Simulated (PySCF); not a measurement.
B(Cl)(H)(iPr) (C₃H₈BCl), SMILES CC(C)BCl.

Coordinates come from a ωB97X-D3(BJ)/def2-SVP optimisation. Other conformers were not sampled.

Two levels are set side by side: TDDFT-PBE/def2-SVPD (PySCF) and TDDFT-LC-ωPBE/def2-SVPD (PySCF). Vertical, same geometry. The lowest singlet is HOMO→LUMO 100 % with PBE and HOMO→LUMO 92 % with the other functional; states are paired by order. Differences are taken from unrounded values.

```json
[
 {"quantity": "lowest singlet excitation (eV)", "TDDFT-LC-ωPBE": "5.49", "TDDFT-PBE": "4.71", "TDDFT-PBE minus TDDFT-LC-ωPBE": "-0.78"},
 {"quantity": "lowest triplet excitation (TDA) (eV)", "TDDFT-LC-ωPBE": "4.99", "TDDFT-PBE": "4.32", "TDDFT-PBE minus TDDFT-LC-ωPBE": "-0.66"},
 {"quantity": "first bright state (f over 0.05) (eV)", "TDDFT-LC-ωPBE": "7.80", "TDDFT-PBE": "7.01", "TDDFT-PBE minus TDDFT-LC-ωPBE": "-0.79"},
 {"quantity": "its oscillator strength", "TDDFT-LC-ωPBE": "0.16", "TDDFT-PBE": "0.06", "TDDFT-PBE minus TDDFT-LC-ωPBE": "-0.10"}
]
```

A lower first singlet is the usual sign of a functional without exact exchange. Differences between two approximate levels are no errors against the true value.

Rough cost on one machine, each run with all the roots and properties that it gave: TDDFT-LC-ωPBE against TDDFT-PBE about 7 times.
